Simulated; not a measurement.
Consider the substitution at a C–C bond: `[SiH3]OCCS` + `OCF` → `FCOCS` + `CO[SiH3]`.

Program: an electronic-structure code. Geometries: PBE0-D4/def2-TZVP. ΔE: electronic, gas phase. CCSD(T)/CBS is the MP2 limit (def2-TZVPP, def2-QZVPP) plus CCSD(T) − MP2 in def2-TZVPP, frozen cores. Functionals use def2-TZVPP. B3LYP here is the variant with VWN-RPA as its local correlation; programs differ in this. One conformer a species, not always the lowest.

(1) Is it downhill or uphill in electronic energy at CCSD(T)/CBS, and by how much? (Estimate.)

(2) What do these levels give: BLYP-D4, r2SCAN-D4, PBE0-D4, BHLYP-D4, B2PLYP, PBE-QIDH, revPBE, B3LYP, CAM-B3LYP, RPA@PBE/def2-TZVPP, CCSD/def2-SVP, CCSD(T)/def2-TZVPP? (An estimate is asked.)

Largest T1 diagnostic among the species: 0.012.

## Answers

(1) The program gave: Uphill: ΔE = +56.1 kJ/mol.

(2) Computed: BLYP-D4 44.9, r2SCAN-D4 49.8, PBE0-D4 53.5, BHLYP-D4 50.6, B2PLYP 49.7, PBE-QIDH 56.1, revPBE 47.3, B3LYP 45.7, CAM-B3LYP 46.5, RPA@PBE/def2-TZVPP 49.4, CCSD/def2-SVP 51.7, CCSD(T)/def2-TZVPP 53.7 kJ/mol.

Leaving LDA and LC-ωPBE aside and taking each functional with its dispersion term where it has one, the values spread over 11.3 kJ/mol, from BLYP-D4 to PBE-QIDH. From r2SCAN to r2SCAN0 (25 % exact exchange), in def2-TZVPP and without D4, ΔE moves by +3.3 kJ/mol.

Wall-clock times of runs on species here (6 to 13 atoms): BLYP-D4/def2-TZVPP single point (4 runs), 0.75 to 3 s each; PBE0-D4/def2-TZVP vibrational analysis (4 runs), 24 s to 4.7 min each. They ran on 2 to 4 threads of Intel Xeon Platinum 8375C (where recorded). Some hosts were shared, and the program was a development build.
